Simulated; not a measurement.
Results of a calculation; reference values are marked as such.
Isoelectronic series with 66 electrons, all held in the configuration [Kr] 4d10 4f14 5s2 5p4, which need not be the ground one along the series. Level of theory: Dirac Kohn-Sham, PBE, spin-unpolarised, spherical densities, finite nucleus; open shells fill j = l - 1/2 first; Fermi nuclear charge, rms radius of each element as measured or else 0.836 A^(1/3) + 0.57 fm (a radial shooting solver on a logarithmic mesh with Libxc functionals). Total energies (hartree) and orbital eigenvalues (eV) (* marks an orbital that is empty in some or all of the ions):

ion    E (hartree)     5d5/2*     5d3/2*      5p3/2      5p1/2
U26+   -27793.5434  -652.4771  -665.0277  -767.5927  -836.2865
Bk31+  -31780.2137  -871.9161  -890.1108  -1008.858  -1108.732
No36+  -36146.0878  -1119.634  -1145.039  -1280.130  -1421.678
Bh41+  -40933.9748  -1395.483  -1429.934  -1581.580  -1778.453
Cn46+  -46198.0454  -1699.378  -1745.005  -1913.455  -2183.568
Ts51+  -52013.1874  -2031.256  -2090.511  -2276.043  -2643.248

Timing: 6 timed runs behind this took 0.15 to 0.22 s of wall time each (median 0.16 s), on one thread (processor not recorded).
